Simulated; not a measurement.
System: H$_{2}$SiO, charge 0, singlet. H2SiO (oxosilane, SMILES O=[SiH2]).
B3LYP-D3(BJ)/def2-TZVP minimum from the program:
```
Si
O 1 1.5195
H 1 1.4808 2 124.04
H 1 1.4808 3 111.91 2 180.00
```

Total energies in cc-pV(Q+d)Z, 12 correlated electrons, 6 frozen orbitals. UHF or UKS for unpaired electrons; spin-orbit terms are left out. Cores are frozen in correlated methods. No relativity. The T1 diagnostic of H2OSi (O=[SiH2], singlet) is 0.021 in CCSD and 0.022 in CCSDT.

| method | program | energy (Eh) | minus CCSDT(Q) (mEh) |
|---|---|---|---|
| HF | unnamed code | -364.99721 | 414.87 |
| MP2 | unnamed code | -365.38663 | 25.45 |
| CCSD | unnamed code | -365.39281 | 19.27 |
| CCSD(T) | unnamed code | -365.41049 | 1.59 |
| CCSDT(Q) | unnamed code | -365.41208 | 0.00 |

Rough core times of the program's runs on a shared machine: CCSD(T) 30 s, CCSDT(Q) 40 min.
